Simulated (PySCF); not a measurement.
Order these species by their calculated properties.

Each SMILES stands for a single optimised conformer of the isolated species, non-relativistic unless stated; the electronic structure was computed with PySCF and density fitting.

Dipoles, sizes and rotational constants follow the conformer. The torsions of the flexible species, by atom-mapped SMILES:
- `[CH3:1]/[CH:2]=[CH:3]\[P@@:4](=[O:5])([CH2:6][CH3:7])[CH2:8][SiH3:9]`: C2–C3–P4–O5 -38°, C3–P4–C6–C7 -178°, C3–P4–C8–Si9 71°
- `[CH3:1][C:2]#[C:3][P@@:4](=[O:5])([OH:6])[C:7]([CH3:8])([CH3:9])[CH3:10]`: C3–P4–C7–C8 -176°, H–O6–P4–C3 -114°
- `[CH3:1][C:2]([CH3:3])=[P:4][c:5]1[cH:6][cH:7][cH:8][cH:9][cH:10]1`: C2–P4–C5–C6 115°
- `[CH3:1][CH2:2][CH2:3][PH2+:4][C:5]([CH3:6])([CH3:7])[CH3:8]`: C1–C2–C3–P4 -55°, C2–C3–P4–C5 -161°, C3–P4–C5–C6 68°
- `[H]/[N:9]=[CH:8]\[C:5]([SiH2:4][CH:2]([CH3:1])[CH3:3])([CH3:6])[CH3:7]`: C1–C2–Si4–C5 75°, C2–Si4–C5–C6 58°, Si4–C5–C8–N9 107°
- `[CH2:1]=[CH:2][c:3]1[cH:4][c:5]([S:6][SiH3:7])[cH:8][o:9]1`: C1–C2–C3–C4 179°, C4–C5–S6–Si7 -1°
- `[CH2:1]=[CH:2][C:3]1=[CH:4][C:5]([CH3:6])=[C:7]([SiH3:8])[P@@H:9]1=[S:10]`: C1–C2–C3–C4 -177°
- `[O:1]=[C:2]([O-:3])[C:4]([F:5])([F:6])[C:7]([F:8])([F:9])[F:10]`: O1–C2–C4–F5 31°, C2–C4–C7–F8 180°

The conformers of `CCC[P@@H](=S)CCCO` aren't listed.

(1) Rank by HOMO energy, lowest first (PBE0/pcSseg-1 at GFN2-xTB geometries).
A. `CC([SiH2]C(C)(C)/C=N\[H])C`
B. `CCC[PH2+]C(C)(C)C`
C. `CC#C[P@@](=O)(O)C(C)(C)C`
D. `CCC[P@@H](=S)CCCO`
E. `CC(C)=Pc1ccccc1`
F. `C/C=C\[P@@](=O)(CC)C[SiH3]`
G. `C=Cc1cc(S[SiH3])co1`

(2) Rank by dipole moment, lowest first (PBE0/pcSseg-1 at GFN2-xTB geometries).
A. `CC(/C=N\[H])(C)[SiH2]C(C)C`
B. `CC#C[P@@](=O)(O)C(C)(C)C`
C. `C=CC1=CC(C)=C([SiH3])[P@@H]1=S`
D. `CC(C)=PC1=CC=CC=C1`
E. `C=Cc1cc(S[SiH3])co1`

(3) By how much do the two ends of that ranking differ?

(4) Rank by HOMO–LUMO gap, highest first (PBE0/pcSseg-1 at GFN2-xTB geometries).
A. `[H]/N=C\C(C)(C)[SiH2]C(C)C`
B. `CCC[P@@H](=S)CCCO`
C. `CC(C)=Pc1ccccc1`
D. `CC(C)([PH2+]CCC)C`
E. `CC#C[P@@](=O)(O)C(C)(C)C`
F. `C=Cc1cc(S[SiH3])co1`
G. `C=CC1=CC(C)=C([SiH3])[P@@H]1=S`

(5) Rank by smallest rotational constant, lowest first (GFN2-xTB).
A. `[H]/N=C\C(C)(C)[SiH2]C(C)C`
B. `O=C([O-])C(F)(F)C(F)(F)F`
C. `C=Cc1cc(S[SiH3])co1`
D. `CC(C)=Pc1ccccc1`

## Answers

(1) B (-13.48 eV), C (-7.81 eV), F (-7.44 eV), A (-7.16 eV), D (-6.86 eV), E (-6.63 eV), G (-6.00 eV).

(2) E (1.72 D), D (1.92 D), A (2.27 D), B (3.34 D), C (4.72 D).

(3) By 3.00 D, between `C=CC1=CC(C)=C([SiH3])[P@@H]1=S` and `C=Cc1cc(S[SiH3])co1`.

(4) D (9.34 eV), E (7.87 eV), B (7.31 eV), A (7.05 eV), C (5.34 eV), F (4.98 eV), G (4.08 eV).

(5) C (0.497 GHz), D (0.621 GHz), A (0.757 GHz), B (1.110 GHz).

Cost: 9 timed runs behind this (PBE0/pcSseg-1 NMR shielding; inputs of 10 to 26 atoms) took 23 s to 3.8 min of wall time each (median 73 s), on one thread of Arm Neoverse V1 or Intel Xeon at 2.7 GHz (where recorded). Some hosts were shared with other jobs, which can slow a run.
